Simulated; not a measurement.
Reactions of C₂H₄BClSi, SMILES `[SiH3]C1=C(Cl)B1`.

Gas-phase electronic energies from the program, PBE0-D4/def2-TZVP geometries. CBS: MP2 limit from def2 TZ/QZ plus the TZ coupled-cluster correction, frozen cores. This one scheme is used for every species, atoms too. DFT in def2-TZVPP. No spin–orbit coupling; open shells (•) take unrestricted orbitals. Spin–orbit coupling would lower the free atoms: a little for B, C, Cl, Si. Bonds to Ge are less sure, by a few kJ/mol each and by 10 to 20 or more in all where they break to atoms, as the def2 sets lack core-valence functions. Scalar relativity is left out up to krypton. Each species was taken in one conformer, which may not be the lowest.

```
                                                                  reaction  CCSD(T)/CBS(def2) (kcal/mol)
           `[SiH3]C1=C(Cl)B1` + `O[SiH2]F` → `F[SiH2]O[SiH3]` + `ClC1=CB1`                         -19.9
`[SiH3]C1=C(Cl)B1` + `[NH2][AlH][OH]` → `[OH][AlH][NH][SiH3]` + `ClC1=CB1`                          -7.9
               `[SiH3]C1=C(Cl)B1` + `CC(N)O` → `CC(O)N[SiH3]` + `ClC1=CB1`                             ?
  `[SiH3]C1=C(Cl)B1` + `[CH3][Ge][OH]` → `[CH3][Ge][O][SiH3]` + `ClC1=CB1`                             ?
                           `[SiH3]C1=C(Cl)B1` + H–F → `FC1=C(Cl)B1` + SiH₄                          27.2
                         `[SiH3]C1=C(Cl)B1` → B• + 2 C• + Cl• + 4 H• + Si•                         788.8
                               `[SiH3]C1=C(Cl)B1` + H₂ → `ClC1=CB1` + SiH₄                          -0.1
             `[SiH3]C1=C(Cl)B1` + `NC(F)S` → `NC(F)([SiH3])S` + `ClC1=CB1`                           7.6
                                `[SiH3]C1=C(Cl)B1` → `ClC1=CB1` + `[SiH2]`                             ?
       `[SiH3]C1=C(Cl)B1` + `C[SiH](O)O` → `C[SiH](O)O[SiH3]` + `ClC1=CB1`                         -20.3
```

Problem. Fill in the missing values. (Best estimate.)

Solution. The program gave: `[SiH3]C1=C(Cl)B1` + `CC(N)O` → `CC(O)N[SiH3]` + `ClC1=CB1`: -5.9 kcal/mol; `[SiH3]C1=C(Cl)B1` + `[CH3][Ge][OH]` → `[CH3][Ge][O][SiH3]` + `ClC1=CB1`: -18.9 kcal/mol; `[SiH3]C1=C(Cl)B1` → `ClC1=CB1` + `[SiH2]`: +61.1 kcal/mol.

Largest T1 diagnostic: 0.014, for `[SiH2]`.

Wall-clock times of runs on species here (2 to 14 atoms): PBE0-D4/def2-TZVPP single point (19 runs), 0.05 to 11 s each on 2 to 4 threads, plus one NVIDIA H100 GPU for one of the runs; CCSD(T)/def2-TZVPP single point (19 runs), 0.1 s to 4.7 min each on 2 to 4 threads, plus one NVIDIA H100 GPU for 3 of the runs; PBE0-D4/def2-TZVP relaxation (19 runs), 0.15 s to 4.7 min each on 2 to 4 threads, plus one NVIDIA H100 GPU for one of the runs; PBE0-D4/def2-TZVP vibrational analysis (17 runs), 0.15 s to 7.9 min each on 2 to 4 threads. They ran on various AMD EPYC, Arm Neoverse and Intel Xeon processors (where recorded). Some hosts and some GPUs were shared, and the program was a development build.
